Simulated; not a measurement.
Q: Fr, configuration [Rn] 7s1. Method: Dirac Kohn-Sham, PBE, spin-unpolarised, spherical densities, point nucleus; speed of light set to 685.18 atomic units (5 times the physical value, a model run); computed with a radial shooting solver on a logarithmic mesh with Libxc functionals. Some entries of the table are withheld. Estimate them.

| orbital | occ. | eigenvalue (eV) | r(max) (bohr) | <r> (bohr) |
|---|---|---|---|---|
| 1s1/2 | 2 | -89773.34 | 0.01145 | 0.01730 |
| 2s1/2 | 2 | -15392.09 | 0.06220 | 0.07252 |
| 2p1/2 | 2 | -14857.49 | 0.04808 | 0.06113 |
| 2p3/2 | 4 | -14769.28 | 0.04837 | 0.06148 |
| 3s1/2 | 2 | -3780.854 | 0.1690 | 0.1817 |
| 3p1/2 | 2 | -3523.412 | 0.1585 | 0.1725 |
| 3p3/2 | 4 | -3503.750 | 0.1591 | 0.1731 |
| 3d3/2 | 4 | -3025.233 | 0.1243 | 0.1504 |
| 3d5/2 | 6 | -3019.874 | 0.1245 | 0.1506 |
| 4s1/2 | 2 | -901.9021 | 0.3719 | 0.3924 |
| 4p1/2 | 2 | -785.9590 | 0.3693 | (1) |
| 4p3/2 | 4 | -781.0593 | 0.3704 | (2) |
| 4d3/2 | 4 | -566.8396 | 0.3593 | 0.3940 |
| 4d5/2 | 6 | -565.6388 | 0.3597 | 0.3944 |
| 4f5/2 | 6 | -272.2485 | 0.3105 | 0.3898 |
| 4f7/2 | 8 | -271.9245 | 0.3107 | 0.3901 |
| 5s1/2 | 2 | -178.6172 | 0.7850 | 0.8365 |
| 5p1/2 | 2 | (3) | 0.8158 | 0.8817 |
| 5p3/2 | 4 | (4) | 0.8184 | 0.8845 |
| 5d3/2 | 4 | -64.0742 | 0.9030 | 1.021 |
| 5d5/2 | 6 | -63.8753 | 0.9040 | 1.022 |
| 6s1/2 | 2 | -22.9081 | 1.773 | 1.977 |
| 6p1/2 | 2 | -12.6751 | 1.995 | 2.300 |
| 6p3/2 | 4 | -12.5394 | 2.002 | 2.310 |
| 7s1/2 | 1 | -1.9537 | 5.248 | 6.140 |
| 7p1/2 | 0 | -0.7945 | 6.944 | 8.290 |
| 7p3/2 | 0 | -0.7880 | 6.967 | 8.319 |
| 6d3/2 | 0 | -0.7726 | 3.271 | 5.297 |
| 6d5/2 | 0 | -0.7668 | 3.281 | 5.315 |

A: 
(1) 4p1/2 <r> (bohr): 0.3932
(2) 4p3/2 <r> (bohr): 0.3944
(3) 5p1/2 eigenvalue (eV): -136.4314
(4) 5p3/2 eigenvalue (eV): -135.3810

The calculation behind this needed 0.22 s of wall time on one thread (processor not recorded).
